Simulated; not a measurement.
Several settings on one geometry of BMe2(SiH3) (C2H9BSi) (that of the charge 0 singlet, PBE-D4/def2-SVP). The program on 4 threads of Arm Neoverse V2 on a shared host; times are rough.

Cartesian coordinates in Å:
```
B 0.1127 0.1581 0.0048
C 1.6816 0.1782 0.0086
H 2.1413 1.1594 -0.2321
H 2.1639 -0.6264 -0.5826
H 1.9549 -0.0456 1.0708
C -0.7158 1.4914 0.0612
H -0.8460 1.7677 -1.0158
H -0.1764 2.3441 0.5251
H -1.7401 1.4182 0.4781
Si -0.9074 -1.6097 -0.0688
H -1.7125 -1.8026 1.1973
H -0.0455 -2.8363 -0.2457
H -1.9108 -1.5965 -1.2009
```

Totals from different functionals, basis sets or treatments of relativity can't be compared as stabilities.

Scalar relativity in a set contracted without it gives distorted totals.

The spins typed aren't always the lowest for that charge.

Question: Give the basis size and estimate the energy, ⟨S²⟩ and time of these runs.

| run | method | charge | state | further keys |
| --- | --- | --- | --- | --- |
| 1 | UKS SVWN5/aug-cc-pVDZ | 0 | triplet | forces asked |
| 2 | RKS r2SCAN0-D3(BJ)-ATM/def2-mTZVPP | 0 | singlet | point_charges: [{charge: 1.00, position_ang: [4.988, 0.212, -0.857]}] |
| 3 | UKS BLYP/def2-SVP | 1 | doublet | scf: {lower_state_search: light}; forces asked |
| 4 | UKS ωB97X-V/def2-mTZVPP | 0 | triplet | fitting: {mean_field: cc-pVTZ-jkfit}; pseudopotentials: {relativity: scalar}; scf: {omitted_lower_state_checks: [starts]} |

Answer: 
```csv
run,functions,energy (Eh),⟨S²⟩,wall time
1,177,-393.5690,2.00,2.5 s
2,129,-395.8924,–,1.6 s
3,105,-395.3584,0.75,1.8 s
4,129,-396.3433,2.00,5 s
```
